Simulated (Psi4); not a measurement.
Intended: CH2O2, charge -1, doublet, at a GFN2-xTB geometry (a state made from the parent by changing its charge; the spin is typed, not shown lowest) (a gas-phase anion, which may not be bound at this level), PBE0/6-311G** run with Psi4.

Here is a job for Psi4.
```
memory 2 GB

molecule mol {
-1 2
O     0.881652   -0.798003   -0.045411
C    -0.449991   -0.195814    0.203391
O    -0.574421    1.063372   -0.055258
H     1.433281   -0.024883   -0.206212
H    -1.191180   -0.923176   -0.208778

set {
  basis 6-311g**
  reference uks
}

energy('pbe0')
print_variables()
```

It wrote (shortened):

```
Traceback (most recent call last):
  File "psi4", line 375, in <module>

  File "<string>", line 15
SyntaxError: '{' was never closed

!--------------------------------!
!                                !
!  '{' was never closed          !
!                                !
!--------------------------------!
```

Question: What went wrong, and how is it mended?

Answer: The molecule block isn't closed. The program stops before any SCF cycle: `SyntaxError: '{' was never closed`. Mend: close it with }.
```diff
+}
```
The mended run converges to -189.54196 Eh.
